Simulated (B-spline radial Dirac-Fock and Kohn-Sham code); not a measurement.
X-ray form factors of californium in several charge states

These are calculated numbers from a radial finite-basis atomic code; the model is relativistic Hartree-Fock (Dirac-Fock) wave functions, averaged over the configuration.

Configurations: Cf⁴⁵⁺ [Kr] 4d10 4f7; Cf⁴⁶⁺ [Kr] 4d10 4f6; Cf⁴⁷⁺ [Kr] 4d10 4f5; Cf⁵⁰⁺ [Kr] 4d10 4f2. The first column is f₀ of Cf⁴⁵⁺, the others are differences from it.

```
s (Å⁻¹)   Cf⁴⁵⁺  Δ Cf⁴⁶⁺  Δ Cf⁴⁷⁺  Δ Cf⁵⁰⁺
      0  53.000   -1.000   -2.000   -5.000
    0.1  52.790   -0.991   -1.983   -4.958
    0.2  52.169   -0.965   -1.931   -4.835
    0.3  51.157   -0.923   -1.848   -4.637
    0.4  49.789   -0.867   -1.738   -4.372
    0.5  48.110   -0.799   -1.604   -4.051
    0.7  44.037   -0.642   -1.293   -3.299
    0.9  39.408   -0.476   -0.963   -2.491
    1.1  34.684   -0.321   -0.655   -1.729
    1.4  28.211   -0.140   -0.291   -0.812
```
